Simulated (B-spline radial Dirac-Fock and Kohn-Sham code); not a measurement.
## Form factor and incoherent scattering function of W²⁺

System: tungsten as W²⁺ in the configuration [Xe] 4f14 5d4, inside a Watson sphere of charge -2 and radius 2.7 Å (a model of the Madelung potential; inside it an electron's potential energy is raised by 10.7 eV).

Input of the calculation (task.json; shells as n, l, electrons):

```json
{"items": [{
  "Z": 74,
  "q": 2,
  "cfg": [[1, 0, 2], [2, 0, 2], [2, 1, 6], [3, 0, 2], [3, 1, 6], [3, 2, 10], [4, 0, 2], [4, 1, 6], [4, 2, 10], [4, 3, 14], [5, 0, 2], [5, 1, 6], [5, 2, 4]],
  "A": 184,
  "rrms": 5.3658,
  "watson": [-2, 2.7],
  "do": ["scatter"],
  "s": [0.0, 0.05, 0.1, 0.15, 0.2, 0.25, 0.3, 0.35, 0.4, 0.45, 0.5, 0.6, 0.7, 0.8, 0.9, 1.0, 1.1, 1.2, 1.4, 1.6, 1.8, 2.0, 2.5, 3.0, 3.5, 4.0, 5.0, 6.0],
  "pz": [0, 0.1, 0.2, 0.3, 0.4, 0.5, 0.6, 0.8, 1.0, 1.2, 1.4, 1.6, 1.8, 2.0, 2.5, 3.0, 4.0, 5.0, 7.0, 10.0, 15.0, 20.0, 30.0, 40.0, 60.0, 100.0],
  "hv_scatter": [1000, 5000, 10000, 17479.3, 50000, 100000, 200000, 1000000]
}]}
```

Launch: `python xray_run.py task.json out`

These are calculated numbers from a B-spline atomic structure program; the model is relativistic Hartree-Fock (Dirac-Fock) wave functions, averaged over the configuration. f₀ is the Fourier transform of the spherical electron density, S the Waller-Hartree incoherent function, and s = sin θ/λ.

```
s (Å⁻¹)      f₀       S
      0  72.000   0.000
   0.05  71.247   0.835
    0.1  69.162   2.919
   0.15  66.161   5.470
    0.2  62.695   8.018
   0.25  59.102  10.454
    0.3  55.590  12.793
   0.35  52.263  15.045
    0.4  49.163  17.201
   0.45  46.298  19.244
    0.5  43.656  21.155
    0.6  38.953  24.568
    0.7  34.889  27.513
    0.8  31.342  30.136
    0.9  28.249  32.540
      1  25.580  34.774
    1.1  23.312  36.863
    1.2  21.413  38.826
    1.4  18.546  42.438
    1.6  16.572  45.655
    1.8  15.104  48.452
      2  13.871  50.823
    2.5  11.091  55.224
      3   8.681  58.248
    3.5   6.922  60.522
      4   5.803  62.319
      5   4.643  64.963
      6   3.893  66.774
```

f₀ starts at the number of electrons, 72, and has fallen to half at s ≈ 0.67 Å⁻¹. The sum of ⟨r²⟩ over the electrons is 41.75 bohr².
